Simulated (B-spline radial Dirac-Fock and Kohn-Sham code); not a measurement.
Calculated with a radial B-spline solver, using relativistic Hartree-Fock (Dirac-Fock) wave functions, averaged over the configuration.

Q: This computed X-ray form factor belongs to an atom or ion in its tabulated ground configuration. Which?

```tsv
sin θ/λ (Å⁻¹)	f₀
0.2	14.749
0.4	14.039
0.5	13.549
1.1	9.931
1.2	9.372
1.8	6.885
2	6.335
2.5	5.255
6	1.461
```

A: Ru²⁹⁺, with 15 electrons in [Ne] 3s2 3p3. f₀ tends to the number of electrons as s goes to zero, which the first rows give only roughly, and the rate of fall reflects the nuclear charge, 44.

Q: This computed X-ray form factor belongs to an atom or ion in its tabulated ground configuration. Which?

```
sin θ/λ (Å⁻¹)      f₀
         0.09  50.681
          0.1  50.607
         0.23  48.974
         0.43  44.446
         0.69  36.634
         0.94  29.276
          1.1  25.349
         1.28  21.851
         1.76  16.366
```

A: Pt²⁷⁺, with 51 electrons in [Kr] 4d10 4f5. f₀ tends to the number of electrons as s goes to zero, which the first rows give only roughly, and the rate of fall reflects the nuclear charge, 78.

Q: This computed X-ray form factor belongs to an atom or ion in its tabulated ground configuration. Which?

```
sin θ/λ (Å⁻¹)     f₀
         0.07  3.992
         0.13  3.974
         0.33  3.837
         0.41  3.754
         0.81  3.178
         1.58  2.076
         1.99  1.733
          3.9  1.135
         6.12  0.639
```

A: Ti¹⁸⁺, with 4 electrons in [He] 2s2. f₀ tends to the number of electrons as s goes to zero, which the first rows give only roughly, and the rate of fall reflects the nuclear charge, 22.

Q: This computed X-ray form factor belongs to an atom or ion in its tabulated ground configuration. Which?

```csv
sin θ/λ (Å⁻¹),f₀
0.12,25.941
0.14,25.920
0.2,25.838
0.28,25.684
0.33,25.562
0.39,25.391
0.64,24.404
1.06,21.933
2.08,14.414
```

A: Hg⁵⁴⁺, with 26 electrons in [Ar] 3d8. f₀ tends to the number of electrons as s goes to zero, which the first rows give only roughly, and the rate of fall reflects the nuclear charge, 80.

Q: This computed X-ray form factor belongs to an atom or ion in its tabulated ground configuration. Which?

```
sin θ/λ (Å⁻¹)      f₀
          0.1  25.981
         0.45  25.620
          0.6  25.329
          0.9  24.524
          1.2  23.457
            2  19.744
          2.5  17.166
            5   7.942
            6   6.431
```

A: Bh⁸¹⁺, with 26 electrons in [Ar] 3d8. f₀ tends to the number of electrons as s goes to zero, which the first rows give only roughly, and the rate of fall reflects the nuclear charge, 107.
